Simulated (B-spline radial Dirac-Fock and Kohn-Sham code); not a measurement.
Calculated with a radial atomic solver, using Dirac-Fock orbitals of the configuration average with a finite nucleus.

Q: This computed X-ray form factor belongs to an atom or ion in its tabulated ground configuration. Which?

```
sin θ/λ (Å⁻¹)      f₀
         0.25  11.967
          0.3  11.952
         0.35  11.935
          0.5  11.867
          0.6  11.810
          0.8  11.667
          1.8  10.506
          2.5   9.462
            6   5.251
```

A: Pa⁷⁹⁺, with 12 electrons in [Ne] 3s2. f₀ tends to the number of electrons as s goes to zero, which the first rows give only roughly, and the rate of fall reflects the nuclear charge, 91.

Q: This computed X-ray form factor belongs to an atom or ion in its tabulated ground configuration. Which?

| sin θ/λ (Å⁻¹) | f₀ |
| --- | --- |
| 0.05 | 16.976 |
| 0.1 | 16.903 |
| 0.3 | 16.158 |
| 0.45 | 15.201 |
| 1 | 10.654 |
| 1.2 | 9.225 |
| 1.4 | 8.081 |
| 3.5 | 3.326 |
| 5 | 1.787 |

A: Mo²⁵⁺, with 17 electrons in [Ne] 3s2 3p5. f₀ tends to the number of electrons as s goes to zero, which the first rows give only roughly, and the rate of fall reflects the nuclear charge, 42.
